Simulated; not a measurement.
Someone proposes this structure and relaxes it. SeH2, start shape: bent 120.

```xyz
3

Se     0.0000     0.0000    -0.5100
H      1.3250     0.0000     0.2550
H     -1.3250     0.0000     0.2550
```
Charge 0, spin multiplicity 1.

Level of theory: frozen-core CCSD(T)/def2-TZVP, restricted.

After 6 energy evaluations the energy has fallen by 14.0 kcal/mol and the intended bonds are there, in a shape that is bent, 91°. The end point (C2v): minimum.

Final distances Se1–H2 1.466 Å, Se1–H3 1.466 Å; angles at Se1 91°.

Bonds are judged by distance (1.2 times the sum of covalent radii, 1.32 for bridging hydrogen, 1.5 where pieces are held stiffly; atoms across a flat four-ring of two O, N, S or halogen bridges, and doubly bridged s-block atoms, are not joined).
